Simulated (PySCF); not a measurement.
Isomers of C6H12OSi, one GFN2-xTB conformer each. Single-point energies are computed at PBE0/pcSseg-1 (PySCF, gas phase, no added dispersion term), electronic only.

```
           SMILES  GFN2-xTB relative energy (kcal/mol)
  C=C[SiH]1CCOCC1                                 22.7
C1CC1OC1C[SiH2]C1                                 23.2
 CCC1=C[SiH2]CCO1                                  0.0
```

Conformers: `[CH2:1]=[CH:2][SiH:3]1[CH2:4][CH2:5][O:6][CH2:7][CH2:8]1` with C1–C2–Si3–C4 57°, C2–Si3–C4–C5 -163°, Si3–C4–C5–O6 57°, C4–C5–O6–C7 -73°, C5–O6–C7–C8 72°; `[CH2:1]1[CH2:2][CH:3]1[O:4][CH:5]1[CH2:6][SiH2:7][CH2:8]1` with C2–C3–O4–C5 -92°, C3–O4–C5–C6 -168°, C1–C2–C3–O4 -106°, O4–C5–C6–Si7 -137°, C5–C6–Si7–C8 12°, C6–Si7–C8–C5 -11°; `[CH3:1][CH2:2][C:3]1=[CH:4][SiH2:5][CH2:6][CH2:7][O:8]1` with C1–C2–C3–C4 -99°, C3–C4–Si5–C6 4°, C4–Si5–C6–C7 -36°, Si5–C6–C7–O8 64°, C6–C7–O8–C3 -57°.

Question: What does PBE0/pcSseg-1 give for the same structures?

Answer: 
```tsv
SMILES	PBE0/pcSseg-1 E (Eh)	PBE0/pcSseg-1 (kcal/mol)	GFN2-xTB (kcal/mol)	point group
CCC1=C[SiH2]CCO1	-600.02933	0.0	0.0	C1
C=C[SiH]1CCOCC1	-600.01591	8.4	22.7	Cs
C1CC1OC1C[SiH2]C1	-599.97419	34.6	23.2	C1
```

Both levels put the same isomer lowest; measured from each level's own lowest isomer, the values differ by up to 14.3 kcal/mol (C=C[SiH]1CCOCC1: 22.7 against 8.4). As drawn, the lowest has a C=C bond outside aromatic rings, which the highest lacks; the highest has a three-membered ring and a four-membered ring, which the lowest lacks.

Question: Which frontier levels, dipoles and rotational constants go with these structures?

Answer: 
| SMILES | HOMO (eV, PBE0/pcSseg-1) | LUMO (eV) | dipole (D) | A, B, C (MHz) |
| --- | --- | --- | --- | --- |
| CCC1=C[SiH2]CCO1 | -6.58 | 0.36 | 0.51 | 3229, 1146, 930.1 |
| C=C[SiH]1CCOCC1 | -7.23 | -0.50 | 1.15 | 3088, 1133, 990.9 |
| C1CC1OC1C[SiH2]C1 | -6.95 | 0.49 | 1.06 | 5023, 847.9, 773.5 |

Question: As an exercise, what shares would exp(−E/RT) give at 1000 K from these electronic energies alone (no entropy, no degeneracies)?

Answer: RT = 1.987 kcal/mol: CCC1=C[SiH2]CCO1 98.6 %, C=C[SiH]1CCOCC1 1.4 %, C1CC1OC1C[SiH2]C1 under 0.1 %.

Time and hardware: 3 timed runs behind this (PBE0/pcSseg-1 NMR shielding; inputs of 20 atoms) needed 30 to 54 s of wall time each, on one thread of Intel Xeon 6975P-C or Intel Xeon Platinum 8488C (where recorded). Some hosts were shared with other jobs.
